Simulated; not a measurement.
`O[SiH2]C[SiH](O)F` → `OC[SiH](O)F` + `[SiH2]`  (silylene formation by 1,1-elimination)

Gas-phase electronic energies from the program, PBE0-D4/def2-TZVP geometries. CCSD(T)/CBS is the MP2 limit (def2-TZVPP, def2-QZVPP) plus CCSD(T) − MP2 in def2-TZVPP, frozen cores. This one scheme is used for every species. DFT in def2-TZVPP. One conformer a species, not always the lowest.

`O[SiH2]C[SiH](O)F`:

```xyz
13

O     0.498    0.269    1.789
Si   -0.896    0.678    0.974
C    -0.454    0.585   -0.827
Si    0.581   -0.893   -1.282
O     1.928   -0.961   -0.373
F    -0.339   -2.183   -1.045
H     0.472    0.254    2.747
H    -1.326    2.045    1.378
H    -1.987   -0.273    1.316
H     0.103    1.487   -1.102
H    -1.378    0.578   -1.416
H     0.998   -0.924   -2.698
H     1.801   -0.663    0.538
```

`OC[SiH](O)F`:

Z-matrix (Å, degrees):
```
C
Si 1 1.875
O 1 1.432 2 108.0
H 1 1.097 2 113.5 3 -124.4
H 1 1.093 2 110.5 3 115.9
F 2 1.604 1 104.9 3 64.4
O 2 1.630 1 109.6 3 -53.8
H 2 1.477 1 116.8 3 -176.5
H 3 0.961 1 108.0 2 -70.1
H 7 0.961 2 115.7 1 34.5
```

`[SiH2]`:

Z-matrix (Å, degrees):
```
Si
H 1 1.525
H 1 1.525 2 91.2
```

```
             level  ΔE (kJ/mol)
         r2SCAN-D4        483.2
SCS-MP2/def2-TZVPP        467.1
```

Question: What does CCSD(T)/CBS give? (An estimate is asked.)

Answer: The calculation gave: +465.9 kJ/mol. The listed levels differ from it by 17.3, 1.2 kJ/mol.

Largest T1 diagnostic among the species: 0.014.

From PBE to PBE0 (25 % exact exchange), in def2-TZVPP and without D4, ΔE moves by +17.5 kJ/mol. In def2-TZVPP, CCSD(T) changes the Hartree–Fock value by +15.3 kJ/mol (the triples alone add +4.4 kJ/mol) and MP2 changes it by +46.1 kJ/mol. The D4 term adds +17.4 kJ/mol with B3LYP and +9.5 kJ/mol with PBE0; it sums over pairs of atoms, weighted by their polarisabilities, and B3LYP, whose exchange is more repulsive, gets the larger term.

B3LYP here is the variant with VWN-RPA as its local correlation; programs differ in this.

CCSD(T)/CBS has its own doubt, a few kJ/mol and more with outer-core shells, so smaller differences from it don't rank the levels.

Wall times of runs on species here (3 to 13 atoms): CCSD(T)/def2-QZVPP single point, 2.1 s on 2 threads; r2SCAN-D4/def2-TZVPP single point (3 runs), 0.55 to 4.7 s each on 2 to 4 threads, plus one NVIDIA H100 GPU for one of the runs; MP2/def2-QZVPP single point (2 runs), 6 to 20 s each on 2 to 4 threads, plus one NVIDIA H100 GPU for one of the runs; PBE0-D4/def2-TZVP vibrational analysis (2 runs), 0.9 to 91 s each on 2 to 4 threads. They ran on AMD EPYC 7R13 or Arm Neoverse V1 (where recorded). Some hosts and some GPUs were shared, so the times are rough. The program was a development build.
